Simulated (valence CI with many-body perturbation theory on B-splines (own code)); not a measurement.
## Hyperfine factors and g values of Db XXXV

Calculated by valence CI with perturbative core correlation (CI+MBPT): three valence electrons over a frozen Dirac-Fock core [Xe] 4f14, radial functions for each j: 9 s, 9 p, 10 d, 8 f, 5 g, 3 h, 1 i, with the one-electron correlation potential Σ1 (screened to all orders), the two-electron term Σ2, the three-electron term Σ3, Breit, model QED; selected single and double excitations, second order for the rest (own B-spline code, finite nucleus).

No measured spectrum was set against this ion. As an estimate, large intervals hold to a few tenths of a per cent, small ones and those within an open d or f shell to about a per cent. Only levels of the ground parity were solved; by the run's estimate the other parity begins above the list, which can be wrong where configurations are misplaced.

A/g_I is the dipole constant over the nuclear g factor μ/I (μ in nuclear magnetons, uniformly magnetised nucleus), B/Q the quadrupole constant per barn. Both hold the static response of the core; the bare values leave it out. Large factors of s and p1/2 electrons are usually good to 5 to 10 %; those of open d and f shells near neutrality can be off by tens of per cent, and small factors of p3/2, d and f electrons come from cancelling terms and can be off by a factor of two or in sign, in half-filled shells by more. B is blank for J = 1/2, where it vanishes, and for nearly pure S terms. Energies count from the lowest level.

Levels are named by their leading jj configuration (3d3/2^4 stands for four electrons in 3d with j = 3/2), which in mixed levels can hold well under half, so a name can repeat and another be missing. Letters in brackets count levels of one name in rising energy.

| Level | E (eV) | g | A/g_I (MHz) | A/g_I bare | B/Q (MHz/b) | B/Q bare |
| --- | --- | --- | --- | --- | --- | --- |
| (5d3/2^3) J=3/2 | 0.000 | 0.743 | 28700 | 27500 | -22200 | -20600 |
| (5d3/2^2 5d5/2) J=5/2 [a] | 24.334 | 1.062 | 14200 | 15300 | -12200 | -11500 |
| (5d3/2^2 5d5/2) J=3/2 | 25.868 | 1.169 | 10100 | 12100 | -2980 | -2710 |
| (5d3/2^2 5d5/2) J=7/2 | 27.431 | 1.039 | 15900 | 16900 | 8680 | 7660 |
| (5d3/2^2 5d5/2) J=9/2 | 27.437 | 1.033 | 16400 | 17500 | 22200 | 19800 |
| (5d3/2^2 5d5/2) J=1/2 | 27.456 | 1.801 | -19800 | -13700 |  |  |
| (5d3/2^2 5d5/2) J=5/2 [b] | 34.095 | 1.224 | 7720 | 10100 | 35800 | 32500 |
| (5d3/2 5d5/2^2) J=7/2 [a] | 51.251 | 1.136 | 10300 | 11800 | -4450 | -4220 |
| (5d3/2 5d5/2^2) J=9/2 | 52.788 | 1.136 | 11200 | 12800 | 4290 | 3470 |
| (5d3/2 5d5/2^2) J=3/2 [a] | 53.883 | 1.110 | 13000 | 14700 | -20000 | -18200 |
| (5d3/2 5d5/2^2) J=1/2 | 54.729 | 1.529 | -10600 | -6990 |  |  |
| (5d3/2 5d5/2^2) J=5/2 [a] | 54.898 | 1.325 | 500 | 3020 | 23100 | 21000 |
| (5d3/2 5d5/2^2) J=11/2 | 55.522 | 1.088 | 13300 | 14600 | 42600 | 38900 |
| (5d3/2 5d5/2^2) J=5/2 [b] | 57.708 | 1.084 | 14500 | 16000 | -8430 | -7690 |
| (5d3/2 5d5/2^2) J=7/2 [b] | 57.776 | 1.085 | 13900 | 15300 | 9280 | 8760 |
| (5d3/2 5d5/2^2) J=3/2 [b] | 63.440 | 0.865 | 25200 | 25400 | 28500 | 26100 |
| (5d5/2^3) J=9/2 | 79.663 | 1.174 | 8400 | 10100 | 2010 | 1890 |
| (5d5/2^3) J=3/2 | 83.189 | 1.162 | 8760 | 10300 | 929 | 862 |
| (5d5/2^3) J=5/2 | 86.133 | 1.177 | 8390 | 10100 | 1820 | 1710 |

The run behind this took 70 s (wall time) on one thread of Arm Neoverse V2. The host was shared with other jobs.
